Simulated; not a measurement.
Values are calculated unless marked as measured or tabulated.
Question: Coulomb parameter of the 4f shell of the ytterbium ion Yb3+ in the model configuration [Xe] 4f11.5 6s1.5, as a second difference U = [E(n + 0.25) + E(n - 0.25) - 2 E(n)] / (0.25)^2 with all orbitals relaxed. "Bare": the charge of the atom changes with n. "Screened": the 6s shell takes up the change at fixed total charge, which measures U(4f,4f) + U(6s,6s) - 2 U(4f,6s). Level of theory: scalar-relativistic Kohn-Sham, PBE, spin-unpolarised, spherical densities, finite nucleus; Fermi nuclear charge, rms radius 5.3108 fm (a radial shooting solver on a logarithmic mesh with Libxc functionals). Estimate both.

Answer: U(bare) = 22.066 eV, U(screened by 6s) = 9.686 eV, against the Slater integral F0(4f,4f) = 36.786 eV with frozen orbitals.

Cost: 5 timed runs behind this took 0.15 to 0.16 s of wall time each (median 0.16 s), on one thread (processor not recorded).
